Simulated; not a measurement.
## Nudged elastic band run: Cl2H4InN

input.yaml

```yaml
crystal:
  periodic: [false, false, false]
  atoms:
    - { symbol: In, position_ang: [-0.139978, 0.346869, -1.182933] }
    - { symbol: H, position_ang: [1.261526, 0.721051, -2.115107] }
    - { symbol: Cl, position_ang: [-1.321616, -1.723312, -1.469353] }
    - { symbol: Cl, position_ang: [-1.566346, 2.072836, -0.315094] }
    - { symbol: H, position_ang: [1.410057, -0.301901, 1.320428] }
    - { symbol: "N", position_ang: [0.429047, -0.278211, 1.012323] }
    - { symbol: H, position_ang: [0.018971, -1.21599, 1.136917] }
    - { symbol: H, position_ang: [-0.091761, 0.37876, 1.612719] }
basis:
  gaussian: { orbitals: def2-SVP }
hamiltonian:
  xc: pbe
neb:
  order_check: false
  images: 5
  f_tol: 0.05
  max_iterations: 60
  final_atoms:
    - { symbol: In, position_ang: [-1.25518032, 0.03907807, -0.40846938] }
    - { symbol: H, position_ang: [2.68591515, 0.4003456, -0.72388525] }
    - { symbol: Cl, position_ang: [-1.91299398, -1.64881697, -1.91675522] }
    - { symbol: Cl, position_ang: [-2.16013843, 2.18769023, -0.75605845] }
    - { symbol: H, position_ang: [2.066879, 0.22918976, -0.30014069] }
    - { symbol: "N", position_ang: [-0.20299066, -0.40598837, 1.29247818] }
    - { symbol: H, position_ang: [0.44249621, -1.19664155, 1.16618869] }
    - { symbol: H, position_ang: [0.33591303, 0.39524525, 1.64654213] }
  initial_path:
    images:
      - { positions_ang: [[-0.139978, 0.346869, -1.182933], [1.261526, 0.721051, -2.115107], [-1.321616, -1.723312, -1.469353], [-1.566346, 2.072836, -0.315094], [1.410057, -0.301901, 1.320428], [0.429047, -0.278211, 1.012323], [0.018971, -1.21599, 1.136917], [-0.091761, 0.37876, 1.612719]] }
      - { positions_ang: [[-0.33671578, 0.29998818, -1.11512905], [1.35251896, 0.58902995, -1.65393094], [-1.43231814, -1.66257549, -1.70874913], [-1.67038342, 2.1198953, -0.51227674], [1.38043852, -0.19636284, 0.93962644], [0.43644008, -0.29249021, 1.05736552], [0.19427947, -1.22469297, 1.27945984], [0.07564031, 0.36731009, 1.71353407]] }
      - { positions_ang: [[-0.53345356, 0.25310735, -1.04732511], [1.44351192, 0.4570089, -1.19275488], [-1.54302029, -1.60183898, -1.94814526], [-1.77442085, 2.1669546, -0.70945948], [1.35082003, -0.09082468, 0.55882488], [0.44383317, -0.30676943, 1.10240803], [0.36958794, -1.23339593, 1.42200268], [0.24304162, 0.35586018, 1.81434913]] }
      - { positions_ang: [[-0.73019133, 0.20622653, -0.97952116], [1.53450489, 0.32498784, -0.73157882], [-1.65372243, -1.54110248, -2.18754139], [-1.87845827, 2.2140139, -0.90664222], [1.32120155, 0.01471349, 0.17802332], [0.45122625, -0.32104864, 1.14745055], [0.54489642, -1.2420989, 1.56454553], [0.41044294, 0.34441027, 1.9151642]] }
      - { positions_ang: [[-0.90518766, 0.15051037, -0.78917057], [1.91830831, 0.35010709, -0.7290143], [-1.74014628, -1.57700731, -2.09727933], [-1.97235166, 2.20523934, -0.85644763], [1.5697607, 0.08620558, 0.01863532], [0.23315394, -0.34936189, 1.19579309], [0.51076301, -1.22694645, 1.43175991], [0.38559963, 0.36135526, 1.82562351]] }
      - { positions_ang: [[-1.08018399, 0.09479422, -0.59881998], [2.30211173, 0.37522635, -0.72644977], [-1.82657013, -1.61291214, -2.00701728], [-2.06624504, 2.19646478, -0.80625304], [1.81831985, 0.15769767, -0.14075269], [0.01508164, -0.37767513, 1.24413563], [0.47662961, -1.211794, 1.2989743], [0.36075633, 0.37830025, 1.73608282]] }
      - { positions_ang: [[-1.25518032, 0.03907807, -0.40846938], [2.68591515, 0.4003456, -0.72388525], [-1.91299398, -1.64881697, -1.91675522], [-2.16013843, 2.18769023, -0.75605845], [2.066879, 0.22918976, -0.30014069], [-0.20299066, -0.40598837, 1.29247818], [0.44249621, -1.19664155, 1.16618869], [0.33591303, 0.39524525, 1.64654213]] }
```

Run as:

```bash
$ dft run input.yaml --threads 2 --pin off --max-ram 3072MiB --backend cpu --events-out ev --progress --plain --runs-dir out
```

Output, in part (warnings, iteration lines, the closing report on the highest movable image, with atoms numbered from 0):

```
NEB end point (image 0): max|allowed force component| = 9.033e-3 eV/Å (the criterion of neb.relax_end_points is 1.000e-2)
NEB end point (image 6): max|allowed force component| = 8.896e-3 eV/Å (the criterion of neb.relax_end_points is 1.000e-2)
NEB iter   1: max|band force component| = 5.138e0 eV/Å  barrier→ = 2.7681 eV  barrier← = 1.3465 eV  Δτ_max = 0.2000 Å  (208 SCF iters)
NEB iter   2: max|band force component| = 1.331e0 eV/Å  barrier→ = 1.8438 eV  barrier← = 0.4223 eV  Δτ_max = 0.1991 Å  (159 SCF iters)
NEB iter   3: max|band force component| = 5.421e-1 eV/Å  barrier→ = 2.0334 eV  barrier← = 0.6119 eV  Δτ_max = 0.1528 Å  (144 SCF iters)
NEB iter   4: max|band force component| = 1.074e0 eV/Å  barrier→ = 2.2210 eV  barrier← = 0.7995 eV  Δτ_max = 0.0782 Å  (137 SCF iters)
NEB iter   5: max|band force component| = 6.483e-1 eV/Å  barrier→ = 2.0584 eV  barrier← = 0.6369 eV  Δτ_max = 0.0779 Å  (138 SCF iters)
NEB iter   6: max|band force component| = 7.066e-1 eV/Å  barrier→ = 1.9672 eV  barrier← = 0.5457 eV  Δτ_max = 0.0386 Å  (138 SCF iters)
NEB iter   7: max|band force component| = 4.535e-1 eV/Å  barrier→ = 1.9352 eV  barrier← = 0.5137 eV  CI = image 3  Δτ_max = 0.0762 Å  (139 SCF iters)
NEB iter   8: max|band force component| = 2.675e-1 eV/Å  barrier→ = 1.9453 eV  barrier← = 0.5237 eV  CI = image 3  Δτ_max = 0.0835 Å  (139 SCF iters)
NEB iter   9: max|band force component| = 2.888e-1 eV/Å  barrier→ = 1.9517 eV  barrier← = 0.5302 eV  CI = image 3  Δτ_max = 0.0388 Å  (139 SCF iters)
NEB iter  10: max|band force component| = 4.689e-2 eV/Å  barrier→ = 1.9531 eV  barrier← = 0.5316 eV  CI = image 3  Δτ_max = 0.0000 Å  (274 SCF iters)
Total energy: -31754.53741274 eV, -1166.9577259197 hartree
Atom 0 at    -0.669215     0.167027    -0.717009 Å, force     0.035943     0.011974     0.017352 eV/Å
Atom 1 at     1.436324     0.380485    -0.909267 Å, force    -0.019477    -0.043223     0.033795 eV/Å
Atom 2 at    -1.439640    -1.636183    -2.035443 Å, force     0.003141     0.002062     0.002428 eV/Å
Atom 3 at    -1.708774     2.286449    -0.829996 Å, force    -0.002508    -0.000276    -0.003335 eV/Å
Atom 4 at     1.333999     0.078847     0.001261 Å, force    -0.014047     0.054070    -0.044234 eV/Å
Atom 5 at     0.417403    -0.310628     1.110228 Å, force     0.002160    -0.027784     0.026549 eV/Å
Atom 6 at     0.359927    -1.279576     1.461074 Å, force    -0.002265    -0.009836    -0.015289 eV/Å
Atom 7 at     0.269877     0.313682     1.919052 Å, force    -0.002947     0.013012    -0.017267 eV/Å
Dipole moment:     0.311187    -0.182198     0.663085 e Å
```

The run converged. Neighbouring images differ by up to 1.5 eV, so the band resolves the path poorly. A vibrational analysis at the climbing image gives one clearly imaginary mode, 1041i cm⁻¹: a first-order saddle point. The orbitals stay closed-shell, which can raise the energy where a bond breaks towards radicals; this wasn't checked here.

Final band (atoms are numbered from 1 in the order of the input):

| image | path coordinate (Å) | energy (kcal/mol) | In1–H2 (Å) | H5–N6 (Å) | H2–H5 (Å) |
| --- | --- | --- | --- | --- | --- |
| 0 | 0.00 | 0.0 | 1.72 | 1.03 | 3.59 |
| 1 | 0.82 | 2.1 | 1.73 | 1.03 | 2.82 |
| 2 | 1.65 | 11.0 | 1.78 | 1.04 | 1.90 |
| 3 | 2.47 | 45.0 | 2.13 | 1.49 | 0.96 |
| 4 | 3.43 | 33.1 | 2.75 | 2.31 | 0.78 |
| 5 | 4.38 | 32.9 | 3.37 | 2.98 | 0.77 |
| 6 | 5.33 | 32.8 | 3.97 | 2.84 | 0.77 |

The run took 83 s on 2 threads of Arm Neoverse V2 (shared host), peak memory 0.14 GiB.
